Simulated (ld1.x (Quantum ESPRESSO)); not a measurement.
Which change was made? (Pu, TM)

ld1.x (Quantum ESPRESSO) 7.5 input, shortened:

```
&input
   title='Pu', zed=94., rel=1, dft='PBE', iswitch=3,
   config='[Rn] 5f6 6d0 7s0 7p0'
 /
 &inputp
   pseudotype=2, tm=.true., lloc=-2, rcloc=2.05,
   nlcc=.false.
 /
4
7S  1  0   0.00   0.00  2.90  2.90  0.0
6P  2  1   6.00   0.00  1.70  1.70  0.0
6D  3  2   0.00   0.00  3.75  3.75  0.0
5F  4  3   6.00   0.00  1.05  1.05  0.0
 &test
   configts(1)='5f6 6p6 6d0 7s0 7p0'
 /
```

Cutoffs, loose and tight: the cutoffs (Ry, on a coarse ladder) from which the occupation-weighted sum of valence levels, in a spherical-Bessel basis at the reference potential, stays within 10 and 1 mRy of its value at 400 Ry. They do not see the model core or the augmentation charge, which bear on the density cutoff. Test errors are all-electron minus pseudo excitation energies from the reference, over the configurations 5f6 6p6 6d0 7s2 7p0; 5f6 6p6 6d0 7s1 7p0; 5f5 6p6 6d0 7s0 7p0; 5f5 6p6 6d1 7s1 7p0; 5f7 6p6 6d0 7s0 7p0; 5f6 6p6 6d0 7s0 7p1; 5f6 6p6 6d1 7s1 7p0; variants that change the core or the reference have their own tests. The largest error is taken over the tests solved by every variant that gives reliable tests at all, those not shown here included: 5f5 6p6 6d0 7s0 7p0; 5f5 6p6 6d1 7s1 7p0; 5f6 6p6 6d0 7s0 7p1; 5f6 6p6 6d0 7s1 7p0; 5f6 6p6 6d0 7s2 7p0; 5f6 6p6 6d1 7s1 7p0.

The base gives: outcome: generated; cutoff, loose: 160 Ry; cutoff, tight: 200 Ry; bound ghosts: s; largest test error (meV): -144.

Question: After one change the result is: outcome: generated; cutoff, loose: 120 Ry; cutoff, tight: 140 Ry; bound ghosts: s; largest test error (meV): -140. Which change was it?
A. wave 5f (bound): rc 1.05 bohr becomes 5f (bound): rc 0.98 bohr
B. wave 5f (bound): rc 1.05 bohr becomes 5f (bound): rc 0.66 bohr
C. wave 5f (bound): rc 1.05 bohr becomes 5f (bound): rc 1.40 bohr
D. wave 5f (bound): rc 1.05 bohr becomes 5f (bound): rc 0.86 bohr

Answer: C. The others give: wave 5f (bound): rc 1.05 bohr becomes 5f (bound): rc 0.86 bohr → outcome: generated; cutoff, loose: 260 Ry; cutoff, tight: 300 Ry; bound ghosts: s; largest test error (meV): -139 | wave 5f (bound): rc 1.05 bohr becomes 5f (bound): rc 0.66 bohr → outcome: failed: run_pseudo: Errors in PS-KS equation | wave 5f (bound): rc 1.05 bohr becomes 5f (bound): rc 0.98 bohr → outcome: generated; cutoff, loose: 200 Ry; cutoff, tight: 230 Ry; bound ghosts: s; largest test error (meV): -143.

Cost: 5 timed runs behind this (1 unconverged or failed) lasted 0.59 to 2.3 s of wall time each (median 2.2 s), on one thread (processor not recorded).
